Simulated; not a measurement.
Species: Hs2+. Configuration: [Rn] 5f14 6d5 7s1. All-electron calculation, scalar-relativistic Kohn-Sham, LDA (Slater exchange, Perdew-Wang correlation), spin-polarised, spherical densities, finite nucleus; open shells are filled with parallel spins first (spin-orbit coupling, left out, can overturn this in heavy ions); Fermi nuclear charge, rms radius 5.97 fm (estimated from 0.836 A^(1/3) + 0.57 fm). Program: a radial shooting solver on a logarithmic mesh with Libxc functionals.

Radial electron density D(r) = 4 pi r^2 rho(r):

```
   r/bohr * D(r) (the largest magnitude, 222, reaches the edge; | marks zero)
 0.001006 |             *
 0.001171 |               *
 0.001374 |                 *
   0.0016 |                    *
 0.001863 |                       *
 0.002186 |                          *
 0.002545 |                             *
 0.002962 |                                 *
 0.003476 |                                   *
 0.004047 |                                      *
 0.004711 |                                       *
 0.005529 |                                        *
 0.006436 |                                        *
 0.007553 |                                       *
 0.008793 |                                     *
  0.01024 |                                    *
  0.01201 |                                  *
  0.01398 |                                  *
  0.01628 |                                    *
  0.01911 |                                        *
  0.02224 |                                             *
  0.02589 |                                                  *
  0.03039 |                                                      *
  0.03537 |                                                      *
  0.04151 |                                                   *
  0.04833 |                                              *
  0.05626 |                                           *
  0.06602 |                                            *
  0.07686 |                                                 *
  0.08948 |                                                     *
    0.105 |                                                     *
   0.1222 |                                              *
   0.1434 |                                      *
    0.167 |                                    *
   0.1944 |                                       *
   0.2281 |                                         *
   0.2656 |                                     *
   0.3092 |                           *
   0.3628 |                   *
   0.4224 |               *
   0.4918 |                *
   0.5771 |               *
   0.6718 |             *
   0.7884 |         *
   0.9178 |       *
    1.068 |     *
    1.254 |   *
     1.46 |  *
    1.699 | *
    1.994 |*
    2.322 |*
    2.703 *
    3.172 *
    3.692 *
    4.333 *
    5.044 *
    5.872 *
    6.891 *
```

D(r) has 5 maxima, at r = 0.00585, 0.0329, 0.0954, 0.226, 0.520 bohr, and minima at 0.0131, 0.0586, 0.163, 0.440 bohr, inside which lie 1.79, 10.57, 30.22, 63.08 electrons.

Run time: the calculation behind this needed 0.36 s on one thread (processor not recorded).
